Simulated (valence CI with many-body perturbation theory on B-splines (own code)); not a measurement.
# Rf XXIV: electric-dipole lines

Method: relativistic CI+MBPT: three valence electrons over a frozen Dirac-Fock core [Xe] 4f14 5d10, a basis of 7 s, 7 p, 7 d, 7 f, 4 g, 2 h functions for each j, with the one-electron correlation potential Σ1, the two-electron term Σ2, the three-electron term Σ3, Breit, model QED; selected CI, second order for the rest, scaled by the run's own slope (own B-spline code, finite nucleus).

No measured spectrum was set against this ion. As an estimate, terms of the open shell hold to a few per cent of their energy, and close levels can change places; configurations with another count of f electrons can be misplaced by thousands of cm⁻¹. Excitations out of the core, of the other parity, are not computed and may begin above about 131 eV (a cautious bound); beyond it only levels of the ground parity were kept, without lifetimes. The start configuration was taken from a lighter ion of the sequence.

Lines 51 to 100 of 525 in falling wavelength, among levels below 1052700 cm⁻¹, chosen from the strongest by gf and those to the six lowest levels. Wavelengths and rates use the calculated energies, so an error of 2000 cm⁻¹ moves a line at 321.1 Å by 0.64 % and its rate by three times that or more. Electric multipoles are in the length gauge, E1 and E2 with the static RPA response of the core. Weak lines are less certain than strong ones. Lines between different terms over intervals too small for the method are left out, as are lines whose strength nearly cancels. The highest levels of a list are the least certain.

Levels are named by their leading jj configuration (3d3/2^4 stands for four electrons in 3d with j = 3/2), which in mixed levels can hold well under half, so a name can repeat and another be missing. Letters in brackets count levels of one name in rising energy.

```csv
λ vac (Å),Upper,Lower,A (s⁻¹),S (a.u.) with core polarisation,S without
321.1,(5f5/2 5f7/2 6p1/2) J=9/2 [b],(5f5/2 5f7/2 6s) J=7/2 [b],2.88e+09,4.71e-01,6.92e-01
321.0,(5f5/2 5f7/2 6p1/2) J=9/2 [a],(5f5/2 5f7/2 6s) J=9/2 [a],3.87e+09,6.32e-01,9.32e-01
320.3,(5f7/2^2 6p1/2) J=9/2,(5f7/2^2 6s) J=7/2,6.31e+09,1.02e+00,1.51e+00
319.8,(5f5/2^2 6p1/2) J=5/2,(5f5/2^2 6s) J=3/2,6.47e+09,6.27e-01,9.23e-01
318.9,(5f7/2^2 6p1/2) J=13/2,(5f7/2^2 6s) J=11/2,6.24e+09,1.40e+00,2.05e+00
318.9,(5f5/2 5f7/2 6p1/2) J=7/2 [a],(5f5/2 5f7/2 6s) J=7/2 [a],4.11e+09,5.26e-01,7.74e-01
318.4,(5f5/2^2 6p1/2) J=1/2,(5f5/2^2 6s) J=1/2,1.11e+10,3.53e-01,5.21e-01
317.9,(5f5/2 5f7/2 6p1/2) J=11/2 [a],(5f5/2 5f7/2 6s) J=11/2 [a],4.91e+09,9.34e-01,1.38e+00
317.5,(5f5/2 5f7/2 6p1/2) J=7/2 [a],(5f5/2 5f7/2 6s) J=9/2 [a],1.68e+09,2.12e-01,3.13e-01
317.4,(5f5/2 5f7/2 6p1/2) J=9/2 [a],(5f5/2 5f7/2 6s) J=11/2 [a],5.40e+09,8.53e-01,1.26e+00
317.1,(5f5/2 5f7/2 6p1/2) J=9/2 [b],(5f5/2 5f7/2 6s) J=9/2 [b],4.06e+09,6.39e-01,9.42e-01
317.0,(5f5/2 5f7/2 6p1/2) J=7/2 [b],(5f5/2 5f7/2 6s) J=7/2 [b],3.38e+09,4.26e-01,6.27e-01
316.8,(5f7/2^2 6p1/2) J=11/2,(5f7/2^2 6s) J=13/2,8.04e+09,1.51e+00,2.23e+00
316.6,(5f5/2 5f7/2 6p1/2) J=1/2,(5f5/2 5f7/2 6s) J=3/2 [a],3.86e+09,1.21e-01,1.78e-01
316.4,(5f5/2^2 6p1/2) J=3/2,(5f5/2^2 6s) J=5/2,9.13e+09,5.71e-01,8.43e-01
315.7,(5f7/2^2 6p1/2) J=7/2,(5f7/2^2 6s) J=9/2,9.09e+09,1.13e+00,1.67e+00
315.6,(5f7/2^2 6p1/2) J=1/2,(5f7/2^2 6s) J=1/2,1.20e+10,3.74e-01,5.51e-01
315.5,(5f5/2 5f7/2 6p1/2) J=13/2,(5f5/2 5f7/2 6s) J=13/2,5.11e+09,1.11e+00,1.63e+00
315.2,(6s 6p1/2^2) J=1/2,(6s^2 6p1/2) J=1/2,9.60e+09,2.97e-01,4.45e-01
315.2,(5f5/2 5f7/2 6p1/2) J=5/2 [a],(5f5/2 5f7/2 6s) J=7/2 [a],5.85e+09,5.43e-01,8.00e-01
315.0,(5f7/2^2 6p1/2) J=3/2,(5f7/2^2 6s) J=5/2,1.02e+10,6.32e-01,9.32e-01
315.0,(5f7/2 6p1/2 6p3/2) J=5/2 [a],(5f7/2 6s 6p3/2) J=5/2 [a],2.33e+09,2.15e-01,3.22e-01
314.7,(5f5/2^2 6p1/2) J=7/2,(5f5/2^2 6s) J=9/2,8.16e+09,1.00e+00,1.48e+00
314.7,(5f5/2 5f7/2 6p1/2) J=7/2 [b],(5f5/2 5f7/2 6s) J=5/2 [a],2.71e+09,3.33e-01,4.91e-01
314.6,(5f5/2 5f7/2 6p1/2) J=5/2 [b],(5f5/2 5f7/2 6s) J=5/2 [b],4.99e+09,4.60e-01,6.78e-01
314.5,(5f5/2 6p1/2 6p3/2) J=5/2 [a],(5f5/2 6s 6p3/2) J=3/2 [a],1.45e+09,1.34e-01,1.99e-01
314.5,(5f5/2 5f7/2 6p1/2) J=5/2 [b],(5f5/2 5f7/2 6s) J=3/2 [a],3.70e+09,3.41e-01,5.02e-01
313.1,(5f5/2 5f7/2 6p1/2) J=7/2 [b],(5f5/2 5f7/2 6s) J=9/2 [b],2.46e+09,2.98e-01,4.39e-01
312.1,(5f7/2^2 6p1/2) J=5/2,(5f7/2^2 6s) J=5/2,5.46e+09,4.92e-01,7.24e-01
311.9,(5f5/2 5f7/2 6p1/2) J=3/2 [b],(5f5/2 5f7/2 6s) J=3/2 [b],4.73e+09,2.84e-01,4.18e-01
311.8,(5f7/2^2 6p1/2) J=13/2,(5f7/2^2 6s) J=13/2,5.17e+09,1.08e+00,1.60e+00
311.4,(5f5/2 5f7/2 6p1/2) J=11/2 [b],(5f5/2 5f7/2 6s) J=13/2,8.49e+09,1.52e+00,2.24e+00
310.9,(5f5/2 6p1/2 6p3/2) J=3/2 [a],(5f5/2 6s 6p3/2) J=1/2,2.30e+09,1.36e-01,2.03e-01
310.5,(5f5/2^2 6p1/2) J=3/2,(5f5/2^2 6s) J=3/2,2.31e+09,1.37e-01,2.01e-01
310.2,(5f7/2^2 6p1/2) J=9/2,(5f7/2^2 6s) J=9/2,5.07e+09,7.47e-01,1.10e+00
309.9,(5f7/2 6s 6p1/2) J=7/2 [a],(5f5/2 6s^2) J=5/2,1.58e+08,1.85e-02,2.76e-02
309.8,(5f5/2 5f7/2 6p1/2) J=9/2 [b],(5f5/2 5f7/2 6s) J=7/2 [a],1.70e+09,2.50e-01,3.68e-01
309.2,(5f7/2 6p1/2 6p3/2) J=7/2 [b],(5f7/2 6s 6p3/2) J=5/2 [a],3.27e+09,3.81e-01,5.66e-01
308.9,(5f5/2 6p1/2 6p3/2) J=7/2 [a],(5f5/2 6s 6p3/2) J=5/2 [a],2.99e+09,3.48e-01,5.19e-01
308.5,(5f5/2 6p1/2 6p3/2) J=5/2 [a],(5f5/2 6s 6p3/2) J=5/2 [a],4.34e+09,3.77e-01,5.62e-01
308.2,(5f7/2 6p1/2 6p3/2) J=7/2 [a],(5f5/2 6s 6p3/2) J=7/2 [b],7.75e+08,8.96e-02,1.35e-01
307.4,(5f5/2 6p1/2 6p3/2) J=7/2 [a],(5f5/2 6s 6p3/2) J=7/2 [a],5.39e+09,6.19e-01,9.21e-01
307.2,(5f7/2 6p1/2 6p3/2) J=3/2,(5f7/2 6s 6p3/2) J=3/2,2.64e+09,1.51e-01,2.24e-01
307.2,(5f5/2^2 6p1/2) J=7/2,(5f5/2^2 6s) J=7/2,3.88e+09,4.44e-01,6.54e-01
307.1,(5f5/2^2 6p1/2) J=5/2,(5f5/2^2 6s) J=7/2,2.77e+07,2.37e-03,3.60e-03
307.0,(5f5/2 6p1/2 6p3/2) J=5/2 [a],(5f5/2 6s 6p3/2) J=7/2 [a],4.93e+09,4.22e-01,6.31e-01
306.2,(5f7/2 6p1/2 6p3/2) J=5/2 [b],(5f7/2 6s 6p3/2) J=3/2,5.18e+09,4.40e-01,6.54e-01
306.0,(5f7/2 6p1/2 6p3/2) J=7/2 [a],(5f7/2 6s 6p3/2) J=9/2 [a],6.81e+09,7.70e-01,1.15e+00
305.9,(5f5/2 6p1/2^2) J=5/2,(5f5/2 6s 6p1/2) J=5/2 [b],9.19e+09,7.79e-01,1.16e+00
305.8,(5f5/2 6p1/2 6p3/2) J=3/2 [a],(5f5/2 6s 6p3/2) J=3/2 [a],4.11e+09,2.32e-01,3.46e-01
```

Cost: the calculation behind this took 4.4 min (wall time) on one thread of Intel Xeon at 2.3 GHz. The host was shared, so the time is rough.
